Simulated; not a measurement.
System: CH3Br3GeO, charge 0, multiplicity 1. 
Coordinates optimised at B3LYP-D3(BJ)/def2-TZVP:
SMILES: C[O][Ge]([Br])([Br])[Br]
```xyz
9

C     -2.9688    -0.0931    -0.1725
O     -1.7741    -0.1899    -0.9523
Ge    -0.2017    -0.0331    -0.1812
Br     0.0592    -1.6736     1.4244
Br     1.3445    -0.2627    -1.8512
Br    -0.0231     2.0320     0.8388
H     -3.0500     0.8842     0.3093
H     -3.8007    -0.2208    -0.8634
H     -3.0109    -0.8770     0.5876
```

Basis-set convergence of Hartree-Fock and CCSD(T) correlation energies (hartree) with the program. Cores are frozen in the correlated levels unless marked. Spin-orbit coupling is left out. The frozen core is the preceding noble-gas configuration, with the filled d and f shells of earlier blocks. No relativistic terms.

```tsv
basis	functions	E(HF)	E(corr, CCSD(T))
aug-cc-pVDZ	217	-9907.14517	-0.88249
aug-cc-pVTZ	397	-9907.47726	-1.11936
aug-cc-pVQZ	670	-9907.49626	-1.19770
```

Extrapolating the two largest sets (X = 3 and 4) as X^-3: E(corr) = (64·(-1.19770) - 27·(-1.11936))/37 = -1.2549 Eh, an estimate of the basis-set limit. The largest set recovers 95.4 % of it, the smallest 70.3 %.
